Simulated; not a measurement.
Reactions of C3H9NO (`COC(C)N`).

Gas-phase electronic energies from the program, PBE0-D4/def2-TZVP geometries. CCSD(T)/CBS adds triple-zeta CCSD(T) − MP2 to the extrapolated MP2 energy (def2 sets, frozen cores). This one scheme is used for every species, atoms too. For atomizations the MP2-based limit and the directly extrapolated one differ by several kJ/mol either way, and by 10 to 25 for some Ge, Se and Sn compounds, so smaller differences from it don't rank the levels. Functionals use def2-TZVPP. No spin–orbit coupling; open shells (•) take unrestricted orbitals. Spin–orbit coupling would lower the free atoms: a little for C, O. Each species was taken in one conformer, which may not be the lowest.

| reaction | CCSD(T)/CBS(def2) (kJ/mol) |
| --- | --- |
| `COC(C)N` + H₂ → `CCOC` + NH₃ | -62 |
| `COC(C)N` + H–F → `CC(N)F` + CH₃OH | 0 |
| `COC(C)N` → `CN(C)CO` | 23 |
| `COC(C)N` + NH₃ → `COC(N)N` + CH₄ | 6 |
| `COC(C)N` → `CCOCN` | 2 |
| `COC(C)N` → `[CH2]` (triplet) + `COCN` | 452 |
| `COC(C)N` + H–F → `COC(C)F` + NH₃ | ? |
| `COC(C)N` + `BNCC` → `BN(C)CC` + `CC(N)O` | ? |
| `COC(C)N` → `CCC(N)O` | -44 |
| `COC(C)N` → 3 C• + 9 H• + N• + O• | ? |

(1) Fill in the missing values. (Best estimate.)

Largest T1 diagnostic: 0.012, for `BN(C)CC`.

Answers

(1) Computed: `COC(C)N` + H–F → `COC(C)F` + NH₃: -7.2 kJ/mol; `COC(C)N` + `BNCC` → `BN(C)CC` + `CC(N)O`: -16.8 kJ/mol; `COC(C)N` → 3 C• + 9 H• + N• + O•: +5313.3 kJ/mol.

Wall times of runs on species here (2 to 15 atoms): PBE0-D4/def2-TZVPP single point (18 runs), 0.05 to 10 s each; PBE0-D4/def2-TZVP vibrational analysis (15 runs), 0.15 s to 17 min each. They ran on 2 to 4 threads of various AMD EPYC, Arm Neoverse and Intel Xeon processors (where recorded). Some hosts were shared, so the times are rough. The program was a development build.
